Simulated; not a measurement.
Ionisation ladder of dysprosium, from Dy16+ to Dy28+. Each ion is in the ground configuration listed by NIST, and IE = E(next ion) - E(this ion). All-electron calculation, Dirac Kohn-Sham, LDA (Slater exchange, Perdew-Wang correlation), spin-unpolarised, spherical densities, finite nucleus; open shells fill j = l - 1/2 first; Fermi nuclear charge, rms radius 5.2218 fm. Program: a radial shooting solver on a logarithmic mesh with Libxc functionals.

\begin{tabular}{lrrrrrrrr}
species & configuration & IE, Delta-SCF (eV) & -e(HOMO) (eV) & HOMO & <r> HOMO (bohr) & IE, NIST (eV) & kind & error (eV) \\ \hline
Dy16+ & [Kr] 4d10 4f4 & 357.46 & 339.70 & 4f5/2 & 0.605 & 366 & theory & -8.5 \\
Dy17+ & [Kr] 4d10 4f3 & 393.86 & 375.44 & 4f5/2 & 0.590 & 399 & theory & -5.1 \\
Dy18+ & [Kr] 4d10 4f2 & 431.53 & 412.49 & 4f5/2 & 0.577 & 431 & theory & +0.5 \\
Dy19+ & [Kr] 4d10 4f1 & 470.45 & 450.79 & 4f5/2 & 0.564 & 465 & theory & +5.6 \\
Dy20+ & [Kr] 4d10 & 664.43 & 644.48 & 4d5/2 & 0.553 & 664 & theory & +0.4 \\
Dy21+ & [Kr] 4d9 & 704.76 & 684.49 & 4d5/2 & 0.547 & 702 & theory & +2.8 \\
Dy22+ & [Kr] 4d8 & 745.74 & 725.15 & 4d5/2 & 0.541 & 743 & theory & +2.7 \\
Dy23+ & [Kr] 4d7 & 787.36 & 766.45 & 4d5/2 & 0.535 & 786 & theory & +1.4 \\
Dy24+ & [Kr] 4d6 & 829.61 & 808.38 & 4d5/2 & 0.530 & 827 & theory & +2.6 \\
Dy25+ & [Kr] 4d5 & 872.48 & 850.94 & 4d5/2 & 0.524 & 872 & theory & +0.5 \\
Dy26+ & [Kr] 4d4 & 925.98 & 903.90 & 4d3/2 & 0.513 & 924 & theory & +2.0 \\
Dy27+ & [Kr] 4d3 & 970.54 & 948.16 & 4d3/2 & 0.508 & 969 & theory & +1.5 \\
Dy28+ & [Kr] 4d2 & 1015.7 & 993.02 & 4d3/2 & 0.503 & 1014 & theory & +1.7 \\
\end{tabular}

Reference values: NIST Atomic Spectra Database (exp. = measured, semi-emp. = semi-empirical, theory = theoretical value adopted there). Errors are taken from the NIST values before rounding. The ionisation energy per charge of the ion left behind rises most, in proportion, at Dy20+ ([Kr] 4d10), from 23.523 to 31.640 eV. Spin polarisation and multiplet splitting are left out, so open shells lie too high by an amount that depends on their filling.

Beside tabulated values, note that spin-unpolarised runs miss the spin-polarisation part of the exchange energy of open shells.

Timing: 14 timed runs behind this took 0.1 to 3.7 s of wall time each (median 0.11 s), on one thread (processor not recorded).
